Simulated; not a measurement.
Born–Oppenheimer molecular dynamics of ClF2H2NSi (7 atoms, charge 0, multiplicity 1). It starts from a relaxed structure.

All numbers below come from an electronic-structure code, RKS LDA/6-31G.

- ensemble: NVT, Langevin thermostat
- time step: 2 fs
- steps asked: 40
- set temperature: 1000 K
- friction: 0.005 /fs
- seed: 928225

First frame:

```xyz
7
Properties=species:S:1:pos:R:3
Si 0.002 -0.003 0.078
N 0.025 -0.003 1.783
H -0.821 -0.048 2.350
H 0.903 0.045 2.299
Cl 2.019 0.083 -0.582
F -0.862 1.264 -0.591
F -0.756 -1.337 -0.586
```

(1) What does the run give?

(2) What happens to the structure?

(3) How do temperature and energy run in time?

Results:

(1) The run went to its last step.

```json
{
  "steps done": "40",
  "time covered": "80 fs",
  "mean temperature over the second half": "615 K",
  "spread of the potential energy over the second half": "16.0 meV per atom",
  "mean potential energy of the second half above the start": "72.4 meV per atom"
}
```

The mean temperature of the second half is 38 % below the set value. A step of 2 fs is long for free X–H stretches (periods near 10 fs) and can bias their spread and the temperature. A run of 0.08 ps of so small a system gives no equilibrium averages. Limits of this set-up: no polarisation functions.

(2) The same pairs are bonded in the first frame and the last. Pairs count as bonded within 1.25 times the sum of covalent radii (0.12 Å more for H–H). Another seed would give other details.

(3) 
```json
{"time (fs)": "0", "T (K)": "857", "potential energy less start (eV)": "0.000"}
{"time (fs)": "2", "T (K)": "695", "potential energy less start (eV)": "0.177"}
{"time (fs)": "4", "T (K)": "540", "potential energy less start (eV)": "0.299"}
{"time (fs)": "6", "T (K)": "421", "potential energy less start (eV)": "0.430"}
{"time (fs)": "8", "T (K)": "556", "potential energy less start (eV)": "0.419"}
{"time (fs)": "10", "T (K)": "570", "potential energy less start (eV)": "0.353"}
{"time (fs)": "12", "T (K)": "576", "potential energy less start (eV)": "0.396"}
{"time (fs)": "14", "T (K)": "606", "potential energy less start (eV)": "0.400"}
{"time (fs)": "16", "T (K)": "508", "potential energy less start (eV)": "0.531"}
{"time (fs)": "18", "T (K)": "580", "potential energy less start (eV)": "0.465"}
{"time (fs)": "20", "T (K)": "699", "potential energy less start (eV)": "0.385"}
{"time (fs)": "22", "T (K)": "676", "potential energy less start (eV)": "0.352"}
{"time (fs)": "24", "T (K)": "622", "potential energy less start (eV)": "0.433"}
{"time (fs)": "26", "T (K)": "440", "potential energy less start (eV)": "0.651"}
{"time (fs)": "28", "T (K)": "505", "potential energy less start (eV)": "0.606"}
{"time (fs)": "30", "T (K)": "632", "potential energy less start (eV)": "0.554"}
{"time (fs)": "32", "T (K)": "791", "potential energy less start (eV)": "0.388"}
{"time (fs)": "34", "T (K)": "739", "potential energy less start (eV)": "0.396"}
{"time (fs)": "36", "T (K)": "461", "potential energy less start (eV)": "0.629"}
{"time (fs)": "38", "T (K)": "468", "potential energy less start (eV)": "0.698"}
{"time (fs)": "40", "T (K)": "638", "potential energy less start (eV)": "0.587"}
{"time (fs)": "42", "T (K)": "731", "potential energy less start (eV)": "0.428"}
{"time (fs)": "44", "T (K)": "778", "potential energy less start (eV)": "0.501"}
{"time (fs)": "46", "T (K)": "572", "potential energy less start (eV)": "0.634"}
{"time (fs)": "48", "T (K)": "491", "potential energy less start (eV)": "0.735"}
{"time (fs)": "50", "T (K)": "699", "potential energy less start (eV)": "0.507"}
{"time (fs)": "52", "T (K)": "793", "potential energy less start (eV)": "0.458"}
{"time (fs)": "54", "T (K)": "830", "potential energy less start (eV)": "0.340"}
{"time (fs)": "56", "T (K)": "555", "potential energy less start (eV)": "0.564"}
{"time (fs)": "58", "T (K)": "448", "potential energy less start (eV)": "0.587"}
{"time (fs)": "60", "T (K)": "439", "potential energy less start (eV)": "0.563"}
{"time (fs)": "62", "T (K)": "555", "potential energy less start (eV)": "0.411"}
{"time (fs)": "64", "T (K)": "595", "potential energy less start (eV)": "0.398"}
{"time (fs)": "66", "T (K)": "535", "potential energy less start (eV)": "0.506"}
{"time (fs)": "68", "T (K)": "543", "potential energy less start (eV)": "0.486"}
{"time (fs)": "70", "T (K)": "541", "potential energy less start (eV)": "0.550"}
{"time (fs)": "72", "T (K)": "709", "potential energy less start (eV)": "0.308"}
{"time (fs)": "74", "T (K)": "652", "potential energy less start (eV)": "0.399"}
{"time (fs)": "76", "T (K)": "726", "potential energy less start (eV)": "0.366"}
{"time (fs)": "78", "T (K)": "520", "potential energy less start (eV)": "0.666"}
{"time (fs)": "80", "T (K)": "570", "potential energy less start (eV)": "0.641"}
```

Time of the run: 39 s on 1 thread of Intel(R) Xeon(R) 6975P-C (Granite Rapids), on a shared host, peak memory 0.11 GiB.
